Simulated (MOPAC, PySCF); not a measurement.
[Zr(CH3)4], neutral singlet in the gas phase. 

Z-matrix (Å, degrees):
```
Zr
C 1 2.2333
H 2 1.1104 1 111.42
H 2 1.1104 3 107.47 1 -122.32
H 2 1.1104 3 107.47 4 -115.41
C 1 2.2334 2 109.43 3 120.52
H 6 1.1104 1 111.46 2 119.93
H 6 1.1104 7 107.46 1 -122.32
H 6 1.1104 7 107.46 8 -115.39
C 1 2.2334 2 109.49 3 -119.46
H 10 1.1104 1 111.45 2 -120.45
H 10 1.1104 11 107.48 1 -122.31
H 10 1.1104 11 107.48 12 -115.41
C 1 2.2334 2 109.48 3 0.59
H 14 1.1104 1 111.46 2 -120.49
H 14 1.1104 15 107.48 1 -122.36
H 14 1.1104 15 107.46 16 -115.40
```
Charge 0, spin multiplicity 1.

All levels are single points at this geometry (TPSS-D3(BJ)/def2-SVP); Pople sets use spherical d functions. Orbital energies aren't observables, and empty levels follow the basis.

TPSSh-D3(BJ)/def2-TZVP in PySCF gives HOMO (eV) = -6.72.

Task: Estimate the HOMO (eV) from each of these levels: B3LYP-D3(BJ)/def2-TZVP in PySCF; PBE-D3(BJ)/def2-TZVP in PySCF; B3LYP/6-311+G** (LANL2DZ on Zr) in PySCF; B3LYP/6-31G* (LANL2DZ on Zr) in PySCF; B3LYP/LANL2DZ in PySCF; BP86/6-31G* (LANL2DZ on Zr) in PySCF; M06-2X/6-31G* (LANL2DZ on Zr) in PySCF; PBE/6-31G* (LANL2DZ on Zr) in PySCF; SVWN5/6-31G* (LANL2DZ on Zr) in PySCF; HF/6-31G* (LANL2DZ on Zr) in PySCF; PM6 in MOPAC; PM7 in MOPAC.

Result: 
```json
[
 {"level": "B3LYP-D3(BJ)/def2-TZVP in PySCF", "HOMO (eV)": "-7.19"},
 {"level": "PBE-D3(BJ)/def2-TZVP in PySCF", "HOMO (eV)": "-6.11"},
 {"level": "B3LYP/6-311+G** (LANL2DZ on Zr) in PySCF", "HOMO (eV)": "-7.28"},
 {"level": "B3LYP/6-31G* (LANL2DZ on Zr) in PySCF", "HOMO (eV)": "-7.00"},
 {"level": "B3LYP/LANL2DZ in PySCF", "HOMO (eV)": "-7.05"},
 {"level": "BP86/6-31G* (LANL2DZ on Zr) in PySCF", "HOMO (eV)": "-5.99"},
 {"level": "M06-2X/6-31G* (LANL2DZ on Zr) in PySCF", "HOMO (eV)": "-8.50"},
 {"level": "PBE/6-31G* (LANL2DZ on Zr) in PySCF", "HOMO (eV)": "-5.89"},
 {"level": "SVWN5/6-31G* (LANL2DZ on Zr) in PySCF", "HOMO (eV)": "-5.94"},
 {"level": "HF/6-31G* (LANL2DZ on Zr) in PySCF", "HOMO (eV)": "-10.52"},
 {"level": "PM6 in MOPAC", "HOMO (eV)": "-8.08"},
 {"level": "PM7 in MOPAC", "HOMO (eV)": "-8.04"}
]
```
